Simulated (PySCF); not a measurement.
# Excitation energy of Po by level of theory

Po [Xe] 4f14 5d10 6s2 6p4 (3P) → Po [Xe] 4f14 5d10 6s2 6p3 7s1 (5S), as a difference of total energies. Computed with PySCF 2.14 in aug-cc-pwCVDZ-PP with ECP60MDF, with a scalar-relativistic core potential. Correlated levels: valence and next inner shell: nothing frozen outside the core potential. The calculations carry no spin-orbit coupling.

| method | excitation energy (eV) |
| --- | --- |
| UHF | 4.105 |
| MP2 (valence and next inner shell) | 4.211 |
| SCS-MP2 (valence and next inner shell) | 4.323 |
| CCSD (valence and next inner shell) | 4.286 |
| CCSD(T) (valence and next inner shell) | 4.294 |

Problem. How much does correlation contribute at CCSD(T) (valence and next inner shell)?

Solution. 4.294 − (4.105) = 0.189 eV, measured against UHF.

Spin-orbit coupling is strong in these open shells (close to jj coupling). The scalar numbers leave it out and a first-order estimate fails, so it can dominate the gap to the real levels.

The promoted electron is Rydberg-like, and one or two diffuse shells describe it only roughly, which tends to raise the upper state.
